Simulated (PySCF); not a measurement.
Isomers of C8H11N3, mass 149.095 u with the commonest isotopes. Method used: PBE0/pcSseg-1 in PySCF (dipole) on a GFN2-xTB geometry, gas phase. One conformer each, none proved a minimum here; rigid rotors.

Question: Order these by rotational constant C, smallest first.
A. `[cH:1]1[n:2][cH:3][n:4][c:5]([CH:6]2[CH2:7][CH2:8][CH2:9][CH2:10]2)[n:11]1` with N4–C5–C6–C7 -67°, C5–C6–C7–C8 156°, C6–C7–C8–C9 -43°, C7–C8–C9–C10 35°, C8–C9–C10–C6 -14°
B. `[CH3:1][CH2:2][c:3]1[cH:4][n:5][n:6][n:7][c:8]1[CH:9]1[CH2:10][CH2:11]1` with C1–C2–C3–C4 99°, N7–C8–C9–C10 31°
C. `[CH3:1][CH2:2][CH2:3][n:4]1[cH:5][c:6]([C:7]#[N:8])[c:9]([CH3:10])[n:11]1` with C1–C2–C3–N4 -66°, C2–C3–N4–C5 103°

Answer: C (577.6 MHz), A (638.0 MHz), B (685.8 MHz).

Question: Order these by out-of-plane moment Σ m c² = (Ia + Ib − Ic)/2, largest first.
A. `[CH3:1][CH2:2][c:3]1[cH:4][n:5][n:6][n:7][c:8]1[CH:9]1[CH2:10][CH2:11]1` with C1–C2–C3–C4 99°, N7–C8–C9–C10 31°
B. `[cH:1]1[n:2][cH:3][n:4][c:5]([CH:6]2[CH2:7][CH2:8][CH2:9][CH2:10]2)[n:11]1` with N4–C5–C6–C7 -67°, C5–C6–C7–C8 156°, C6–C7–C8–C9 -43°, C7–C8–C9–C10 35°, C8–C9–C10–C6 -14°
C. `[CH3:1][CH2:2][CH2:3][n:4]1[cH:5][c:6]([C:7]#[N:8])[c:9]([CH3:10])[n:11]1` with C1–C2–C3–N4 -66°, C2–C3–N4–C5 103°

Answer: B (60.41 u·Å²), C (59.43 u·Å²), A (39.28 u·Å²).

Question: Order these by dipole moment, largest first.
A. `[CH3:1][CH2:2][c:3]1[cH:4][n:5][n:6][n:7][c:8]1[CH:9]1[CH2:10][CH2:11]1` with C1–C2–C3–C4 99°, N7–C8–C9–C10 31°
B. `[cH:1]1[n:2][cH:3][n:4][c:5]([CH:6]2[CH2:7][CH2:8][CH2:9][CH2:10]2)[n:11]1` with N4–C5–C6–C7 -67°, C5–C6–C7–C8 156°, C6–C7–C8–C9 -43°, C7–C8–C9–C10 35°, C8–C9–C10–C6 -14°
C. `[CH3:1][CH2:2][CH2:3][n:4]1[cH:5][c:6]([C:7]#[N:8])[c:9]([CH3:10])[n:11]1` with C1–C2–C3–N4 -66°, C2–C3–N4–C5 103°

Answer: A (5.80 D), C (5.25 D), B (1.07 D).

| SMILES | point group | Ia (u·Å²) | Ib (u·Å²) | Ic (u·Å²) | κ | μa (D) | μb (D) | μc (D) |
| --- | --- | --- | --- | --- | --- | --- | --- | --- |
| CCc1cnnnc1C1CC1 | C1 | 359.80 | 455.71 | 736.96 | 0.18 | 0.57 | 5.69 | 0.95 |
| c1ncnc(C2CCCC2)n1 | C1 | 161.22 | 751.76 | 792.17 | -0.97 | 1.07 | 0.01 | 0.06 |
| CCCn1cc(C#N)c(C)n1 | C1 | 246.43 | 747.43 | 875.00 | -0.87 | 5.15 | 0.59 | 0.82 |

Run times: 3 timed runs behind this (PBE0/pcSseg-1 NMR shielding; inputs of 22 atoms) needed 63 to 93 s of wall time each, on one thread of Arm Neoverse N1 or Intel Xeon Platinum 8259CL (where recorded). Some hosts were shared with other jobs, which can slow a run.
